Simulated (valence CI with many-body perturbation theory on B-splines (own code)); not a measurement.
**Ac LXXXV: electric-dipole lines**

Method: relativistic CI+MBPT: three valence electrons over a frozen Dirac-Fock core [He], a basis of 11 s, 11 p, 9 d, 7 f, 5 g, 2 h, 1 i functions for each j, with the one-electron correlation potential Σ1 (screened to all orders), the two-electron term Σ2, the three-electron term Σ3, Breit, model QED; selected single and double excitations, second order for the rest (own B-spline code, finite nucleus).

The last digits are not significant, and no measured levels were compared; by estimate large intervals hold to a few tenths of a per cent, small ones and those within an open d or f shell to about a per cent.

Lines 201 to 250 of 285 in falling wavelength, among levels below 1642.5 Ry, chosen from the strongest by gf and those to the six lowest levels. Wavelengths and rates use the calculated energies. Electric multipoles are in the length gauge, E1 and E2 with the static RPA response of the core. Weak lines are less certain than strong ones. Lines between different terms over intervals too small for the method are left out, as are lines whose strength nearly cancels. The highest levels of a list are the least certain.

Levels are named by their leading jj configuration (3d3/2^4 stands for four electrons in 3d with j = 3/2), which in mixed levels can hold well under half, so a name can repeat and another be missing. Letters in brackets count levels of one name in rising energy.

```csv
λ vac (nm),Upper,Lower,A (s⁻¹),S (a.u.)
0.07478,(2s 2p3/2 3s) J=1/2,(2s 2p1/2 2p3/2) J=1/2,2.54e+13,1.05e-05
0.07474,(2s 2p3/2 3s) J=3/2 [a],(2s 2p1/2 2p3/2) J=5/2,1.03e+14,8.46e-05
0.07474,(2s 2p3/2 3s) J=3/2 [b],(2s 2p1/2 2p3/2) J=1/2,5.61e+13,4.62e-05
0.07472,(2s 2p3/2 3s) J=5/2,(2s 2p1/2 2p3/2) J=3/2 [a],8.82e+13,1.09e-04
0.07470,(2s^2 3s) J=1/2,(2s^2 2p1/2) J=1/2,1.47e+14,6.04e-05
0.07455,(2s 2p3/2 3s) J=3/2 [a],(2s 2p1/2 2p3/2) J=3/2 [a],2.63e+13,2.16e-05
0.07320,(2p1/2 2p3/2 3p1/2) J=1/2,(2s 2p1/2 2p3/2) J=1/2,1.95e+14,7.55e-05
0.07318,(2p1/2 2p3/2 3p1/2) J=3/2 [a],(2s 2p1/2 2p3/2) J=1/2,5.54e+14,4.28e-04
0.07313,(2p1/2 2p3/2 3p1/2) J=5/2,(2s 2p1/2 2p3/2) J=3/2 [b],8.33e+14,9.65e-04
0.07313,(2s 2p1/2 3p1/2) J=1/2 [a],(2s^2 2p1/2) J=1/2,4.71e+14,1.82e-04
0.07299,(2s 2p1/2 3p1/2) J=3/2,(2s^2 2p1/2) J=1/2,1.18e+15,9.06e-04
0.07294,(2s 2p3/2 3p1/2) J=5/2,(2s^2 2p3/2) J=3/2,1.10e+15,1.26e-03
0.07294,(2s 2p3/2 3p1/2) J=3/2 [a],(2s^2 2p3/2) J=3/2,4.25e+14,3.26e-04
0.07288,(2p1/2^2 3p1/2) J=1/2,(2s 2p1/2^2) J=1/2,1.87e+15,7.14e-04
0.07283,(2p1/2 2p3/2 3p1/2) J=3/2 [b],(2s 2p1/2 2p3/2) J=1/2,2.09e+14,1.59e-04
0.07275,(2p1/2 2p3/2 3p1/2) J=3/2 [a],(2s 2p1/2 2p3/2) J=5/2,3.92e+14,2.98e-04
0.07271,(2p1/2 2p3/2 3p1/2) J=5/2,(2s 2p1/2 2p3/2) J=5/2,8.19e+14,9.32e-04
0.07270,(2s 2p1/2 3p1/2) J=1/2 [b],(2s^2 2p1/2) J=1/2,6.59e+14,2.50e-04
0.07259,(2p1/2 2p3/2 3p1/2) J=1/2,(2s 2p1/2 2p3/2) J=3/2 [a],1.41e+15,5.32e-04
0.07257,(2p1/2 2p3/2 3p1/2) J=3/2 [a],(2s 2p1/2 2p3/2) J=3/2 [a],8.39e+14,6.33e-04
0.07252,(2p1/2 2p3/2 3p1/2) J=5/2,(2s 2p1/2 2p3/2) J=3/2 [a],1.31e+14,1.48e-04
0.07245,(2s 2p3/2 3p1/2) J=1/2,(2s^2 2p3/2) J=3/2,1.09e+15,4.09e-04
0.07245,(2s 2p3/2 3p1/2) J=3/2 [b],(2s^2 2p3/2) J=3/2,6.85e+14,5.14e-04
0.07241,(2p1/2 2p3/2 3p1/2) J=3/2 [b],(2s 2p1/2 2p3/2) J=5/2,9.73e+14,7.29e-04
0.07223,(2p1/2 2p3/2 3p1/2) J=3/2 [b],(2s 2p1/2 2p3/2) J=3/2 [a],9.27e+13,6.89e-05
0.07140,(2s^2 3p3/2) J=3/2,(2s 2p1/2^2) J=1/2,1.34e+13,9.64e-06
0.07023,(2p1/2 2p3/2 3d3/2) J=3/2 [a],(2p1/2^2 2p3/2) J=3/2,6.16e+14,4.21e-04
0.07014,(2s 2p1/2 3d3/2) J=3/2 [a],(2s 2p1/2^2) J=1/2,5.00e+14,3.41e-04
0.07012,(2s 2p3/2 3d3/2) J=3/2 [a],(2s 2p1/2 2p3/2) J=1/2,8.11e+12,5.52e-06
0.07009,(2p1/2 2p3/2 3d3/2) J=5/2 [b],(2p1/2^2 2p3/2) J=3/2,4.35e+15,4.43e-03
0.07007,(2p1/2 2p3/2 3d3/2) J=3/2 [b],(2p1/2^2 2p3/2) J=3/2,3.89e+15,2.64e-03
0.07001,(2p1/2 2p3/2 3d3/2) J=1/2 [b],(2p1/2^2 2p3/2) J=3/2,4.37e+15,1.48e-03
0.06992,(2s 2p1/2 3d3/2) J=3/2 [b],(2s 2p1/2^2) J=1/2,4.14e+15,2.79e-03
0.06990,(2s 2p1/2 3d3/2) J=1/2,(2s 2p1/2^2) J=1/2,4.42e+15,1.49e-03
0.06976,(2s 2p3/2 3d3/2) J=5/2 [a],(2s 2p1/2 2p3/2) J=5/2,1.83e+15,1.84e-03
0.06973,(2s 2p3/2 3d3/2) J=3/2 [a],(2s 2p1/2 2p3/2) J=5/2,6.73e+14,4.50e-04
0.06972,(2s 2p3/2 3d3/2) J=7/2,(2s 2p1/2 2p3/2) J=5/2,3.47e+15,4.65e-03
0.06969,(2s 2p3/2 3d3/2) J=3/2 [b],(2s 2p1/2 2p3/2) J=3/2 [b],1.60e+15,1.07e-03
0.06969,(2s 2p3/2 3d3/2) J=3/2 [b],(2s 2p1/2 2p3/2) J=1/2,1.92e+15,1.28e-03
0.06967,(2s 2p3/2 3d3/2) J=5/2 [b],(2s 2p1/2 2p3/2) J=3/2 [b],3.39e+15,3.39e-03
0.06962,(2s 2p3/2 3d3/2) J=1/2 [b],(2s 2p1/2 2p3/2) J=1/2,3.14e+15,1.05e-03
0.06959,(2s 2p3/2 3d3/2) J=5/2 [a],(2s 2p1/2 2p3/2) J=3/2 [a],1.61e+15,1.61e-03
0.06959,(2s^2 3d3/2) J=3/2,(2s^2 2p1/2) J=1/2,3.50e+15,2.33e-03
0.06956,(2s 2p3/2 3d3/2) J=3/2 [a],(2s 2p1/2 2p3/2) J=3/2 [a],2.72e+15,1.81e-03
0.06953,(2s 2p3/2 3d3/2) J=1/2 [a],(2s 2p1/2 2p3/2) J=3/2 [a],3.37e+15,1.12e-03
0.06930,(2s 2p3/2 3d3/2) J=3/2 [b],(2s 2p1/2 2p3/2) J=5/2,7.47e+12,4.91e-06
0.06912,(2s 2p3/2 3d3/2) J=5/2 [b],(2s 2p1/2 2p3/2) J=3/2 [a],4.07e+13,3.98e-05
0.06901,(2p1/2 2p3/2 3p3/2) J=1/2 [a],(2s 2p1/2 2p3/2) J=1/2,3.09e+14,1.00e-04
0.06893,(2p1/2 2p3/2 3p3/2) J=3/2 [a],(2s 2p1/2 2p3/2) J=1/2,1.66e+14,1.07e-04
0.06893,(2s 2p3/2 3d5/2) J=1/2,(2s 2p1/2 2p3/2) J=1/2,1.90e+14,6.13e-05
```

Timing: the run behind this took 1.9 min of wall time on one thread of Intel Xeon Platinum 8581C (Emerald Rapids). The host was shared with other jobs.
